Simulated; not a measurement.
The numbers below are computed, except where a source is named.
All-electron atom: Yb10+ in [Kr] 4d8 4f12 5s2 5f2 (not the ground configuration).

Code: a radial shooting solver on a logarithmic mesh with Libxc functionals. Model: Dirac Kohn-Sham, PBE, spin-unpolarised, spherical densities, finite nucleus; open shells fill j = l - 1/2 first; Fermi nuclear charge, rms radius 5.3108 fm.

Energy parts (eV):
total: -381600.56
kinetic: 423964.14
electron-nucleus: -935217.73
Hartree: 137438.98
exchange-correlation: -7785.95

Orbitals (lengths in bohr, moments of r in powers of bohr; r(max) is where P^2 peaks):
| orbital | occ. | eigenvalue (eV) | <1/r> | <r> | r(max) | small-component weight |
|---|---|---|---|---|---|---|
| 1s1/2 | 2 | -61375.49 | 80.61 | 0.01966 | 0.01237 | 6.90e-02 |
| 2s1/2 | 2 | -10576.25 | 19.47 | 0.08273 | 0.07076 | 1.55e-02 |
| 2p1/2 | 2 | -10100.36 | 19.44 | 0.06870 | 0.05296 | 1.55e-02 |
| 2p3/2 | 4 | -9052.822 | 16.69 | 0.07620 | 0.05937 | 1.42e-02 |
| 3s1/2 | 2 | -2547.142 | 7.141 | 0.2161 | 0.1996 | 5.03e-03 |
| 3p1/2 | 2 | -2336.851 | 7.058 | 0.2059 | 0.1873 | 4.98e-03 |
| 3p3/2 | 4 | -2114.137 | 6.351 | 0.2199 | 0.2006 | 4.59e-03 |
| 3d3/2 | 4 | -1756.237 | 6.242 | 0.1932 | 0.1579 | 4.48e-03 |
| 3d5/2 | 6 | -1707.474 | 6.071 | 0.1975 | 0.1616 | 4.37e-03 |
| 4s1/2 | 2 | -666.7815 | 3.006 | 0.4846 | 0.4544 | 1.65e-03 |
| 4p1/2 | 2 | -581.1692 | 2.900 | 0.4912 | 0.4554 | 1.57e-03 |
| 4p3/2 | 4 | -529.8270 | 2.660 | 0.5218 | 0.4832 | 1.43e-03 |
| 4d3/2 | 4 | -388.3481 | 2.456 | 0.5406 | 0.4823 | 1.25e-03 |
| 4d5/2 | 4 | -378.7684 | 2.398 | 0.5507 | 0.4910 | 1.21e-03 |
| 5s1/2 | 2 | -227.3149 | 1.297 | 1.051 | 0.9925 | 4.67e-04 |
| 4f5/2 | 6 | -202.4984 | 2.011 | 0.6106 | 0.4622 | 8.87e-04 |
| 4f7/2 | 6 | -200.7528 | 1.990 | 0.6163 | 0.4664 | 8.74e-04 |
| 5p1/2 | 0 | -198.3717 | 1.212 | 1.114 | 1.044 | 4.20e-04 |
| 5p3/2 | 0 | -187.4923 | 1.138 | 1.171 | 1.102 | 3.89e-04 |
| 5d3/2 | 0 | -143.0432 | 0.9828 | 1.336 | 1.243 | 3.06e-04 |
| 5d5/2 | 0 | -141.2459 | 0.9682 | 1.353 | 1.261 | 3.00e-04 |
| 6s1/2 | 0 | -112.9197 | 0.6934 | 1.949 | 1.939 | 1.92e-04 |
| 5f5/2 | 2 | -93.9729 | 0.7573 | 1.732 | 1.625 | 2.05e-04 |
| 5f7/2 | 0 | -93.6619 | 0.7544 | 1.739 | 1.633 | 2.04e-04 |
| 6f5/2 | 0 | -58.0069 | 0.4587 | 3.035 | 3.163 | 1.09e-04 |
| 6f7/2 | 0 | -57.8591 | 0.4574 | 3.043 | 3.173 | 1.09e-04 |

The highest occupied level is 5f5/2 at -93.973 eV. The configuration is held as typed, so some empty levels lie below it. Summed over all electrons, <r^2> = 20.71 bohr^2, which gives a Langevin (diamagnetic) susceptibility term of -16.4 x 10^-6 cm^3/mol. The density falls to 0.001 e/bohr^3 at r = 3.10 bohr.

Time and hardware: the run behind this took 0.19 s (wall time) on one thread (processor not recorded).
